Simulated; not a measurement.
Species: Fm I. Configuration: [Rn] 5f12.25 7s1.75 (fractional occupations, a model configuration).

All-electron calculation, non-relativistic Kohn-Sham, PBE, spin-polarised, spherical densities, point nucleus; open shells are filled with parallel spins first (spin-orbit coupling, left out, can overturn this in heavy ions); relativity is left out, which matters for an element this heavy. Program: a radial shooting solver on a logarithmic mesh with Libxc functionals.

Energy parts (hartree):
part                       energy
total                 -31287.7866
kinetic                31281.9679
electron-nucleus      -74266.4392
Hartree                12196.7286
exchange-correlation    -500.0438

Orbitals (lengths in bohr, moments of r in powers of bohr):
orbital,occ.,eigenvalue (hartree),<r^4>
1s up,1,-4389.635,2.341e-07
1s down,1,-4389.635,2.341e-07
2s up,1,-774.0571,0.00003613
2s down,1,-774.0560,0.00003613
2p up,3,-751.0502,0.00002228
2p down,3,-751.0495,0.00002228
3s up,1,-200.1521,0.001132
3s down,1,-200.1393,0.001132
3p up,3,-188.6837,0.0009730
3p down,3,-188.6718,0.0009730
3d up,5,-167.2530,0.0006097
3d down,5,-167.2442,0.0006097
4s up,1,-52.40674,0.02055
4s down,1,-52.40195,0.02055
4p up,3,-46.95141,0.02075
4p down,3,-46.94628,0.02074
4d up,5,-36.73612,0.02060
4d down,5,-36.72997,0.02059
4f up,7,-22.45195,0.01865
4f down,7,-22.44218,0.01864
5s up,1,-11.28686,0.3346
5s down,1,-11.24797,0.3341
5p up,3,-9.06238,0.3946
5p down,3,-9.02238,0.3941
5d up,5,-5.11156,0.6039
5d down,5,-5.06972,0.6040
6s up,1,-1.39936,10.03
6s down,1,-1.37603,10.22
6p up,3,-0.80822,18.28
6p down,3,-0.79023,18.76
5f up,7,-0.46378,3.589
5f down,5.25,-0.42465,3.798
7s up,1,-0.11564,1032
7s down,0.75,-0.10963,1072
6d up,0,-0.06419,530.8
6d down,0,-0.05721,582.8
7p up,0,-0.04687,3390
7p down,0,-0.04187,3766

The highest occupied level is 7s down at -2.983 eV. Virial ratio -V/T = 2.00019.

Timing: the run behind this needed 0.33 s (wall time) on one thread (processor not recorded).
